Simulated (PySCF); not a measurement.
C4H7FSi, SMILES F[SiH2]/C=C\C=C. Heavy atoms are numbered as in [CH2:1]=[CH:2]/[CH:3]=[CH:4]\[SiH2:5][F:6]. Hydrogens are named by the atom that carries them.

Geometry: B3LYP-D3(BJ)/def2-SVP. The structure was generated by enumeration; whether it is a known compound was not checked. One conformer was computed; it need not be the lowest.

Level of theory: PBE/def2-TZVP (PySCF).

ESP charges are fitted to the potential on shells at 1.4 to 2.0 van der Waals radii. Atomic charges (e), one atom of each kind:

```csv
atom,IAO,Löwdin,meta-Löwdin,Mulliken,ESP fit
C1 (CH2),-0.30,-0.18,-0.24,-0.26,-0.50
C2 (CH),-0.14,-0.19,-0.10,-0.04,0.08
C3 (CH),-0.11,-0.17,-0.08,-0.11,-0.22
C4 (CH),-0.47,-0.28,-0.38,-0.23,-0.25
Si5 (SiH2),1.04,0.19,0.88,0.44,0.49
F6,-0.52,-0.01,-0.49,-0.30,-0.26
H on C1,0.15,0.13,0.12,0.12,0.20
H on C2,0.14,0.15,0.12,0.10,0.11
H on C3,0.15,0.15,0.12,0.10,0.17
H on C4,0.17,0.15,0.14,0.12,0.16
H on Si5,-0.14,-0.04,-0.11,-0.04,-0.08
```

Computed Mayer and Wiberg (Löwdin basis) orders of the bonds:
```json
[
 {"bond": "C1–C2", "Mayer": "1.82", "Wiberg": "2.08"},
 {"bond": "C2–C3", "Mayer": "1.10", "Wiberg": "1.33"},
 {"bond": "C3–C4", "Mayer": "1.77", "Wiberg": "1.98"},
 {"bond": "C4–Si5", "Mayer": "1.02", "Wiberg": "1.14"},
 {"bond": "Si5–F6", "Mayer": "1.11", "Wiberg": "1.71"}
]
```
